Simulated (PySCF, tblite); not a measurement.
Compound: C₆H₈NPS.
Numbering: `[CH3:1][S:2][c:3]1[cH:4][n:5][c:6]([CH3:7])[p:8][cH:9]1` (hydrogens: H10, H11, H12 on C1; H13 on C4; H14, H15, H16 on C7; H17 on C9)

Structure optimised with GFN2-xTB, isolated species.

Task: What internal coordinates does the optimisation give?

Result: 
```
                  bond  length (Å)
                 C1–S2       1.816
                 S2–C3       1.768
                 C3–C4       1.391
                 C4–N5       1.318
                 N5–C6       1.310
                 C6–C7       1.500
                 C6–P8       1.765
                 P8–C9       1.727
                 C3–C9       1.389
C1–H10, C1–H11, C1–H12       1.086
                C4–H13       1.081
C7–H14, C7–H15, C7–H16       1.088
                C9–H17       1.084
```

Bonds in one row agree within 0.01 Å and their mean is given. A selection of angles:
```
     angle  degrees
 S2–C1–H10    110.5
 S2–C1–H12    105.3
H10–C1–H11    111.4
H10–C1–H12    109.8
  C1–S2–C3    104.4
  S2–C3–C4    123.1
  S2–C3–C9    115.6
  C4–C3–C9    121.3
  C3–C4–N5    124.9
 C3–C4–H13    121.2
 N5–C4–H13    113.9
  C4–N5–C6    124.2
  N5–C6–C7    116.1
  N5–C6–P8    126.1
  C7–C6–P8    117.8
 C6–C7–H14    109.7
 C6–C7–H15    110.7
H14–C7–H15    109.8
H15–C7–H16    107.8
  C6–P8–C9     98.5
 P8–C9–H17    117.3
  C3–C9–P8    125.0
 C3–C9–H17    117.8
```

Torsions: C1–S2–C3–C4 10° (synperiplanar). The mirror-image conformer, all signs reversed, is as good.

N5 (pyridine-type nitrogen) is bent (angle 124.2°). The 2 C–S bonds span 1.768 Å (S2–C3, drawn single) to 1.816 Å (C1–S2, drawn single), a spread of 0.048 Å. Of the pairs four or more bonds apart, C1···H13 is among the closest relative to their van der Waals radii: 2.56 Å, 88 % of the sum of Bondi's values. The C–C distances run from 1.389 Å (C3–C9, aromatic) to 1.500 Å (C6–C7, drawn single), a spread of 0.111 Å. S2 (sulfide sulfur) is bent (angle 104.4°). The 6-membered ring C3–C4–N5–C6–P8–C9 has internal angles of 98.5° to 126.1° (sum 720°, against 720° for a flat polygon); it is planar, 0.01 Å rms from its mean plane, widest ring torsion 2°. The C–P distances run from 1.727 Å (P8–C9, aromatic) to 1.765 Å (C6–P8, aromatic), a spread of 0.038 Å.

Point group: C1 (no symmetry element, even within 0.4 Å). GFN2-xTB frequencies show an imaginary mode (36i cm⁻¹), so the point is no minimum at that level. 3 starts were optimised and ended at 0.00, 2.22 and 2.23 kcal/mol (GFN2-xTB); the lowest of these is shown.

All values are computed, not measured.

One of the runs behind this, the PBE0/pcSseg-1 NMR shielding run (17 atoms in its input), took 88 s of wall time on one thread (processor not recorded).
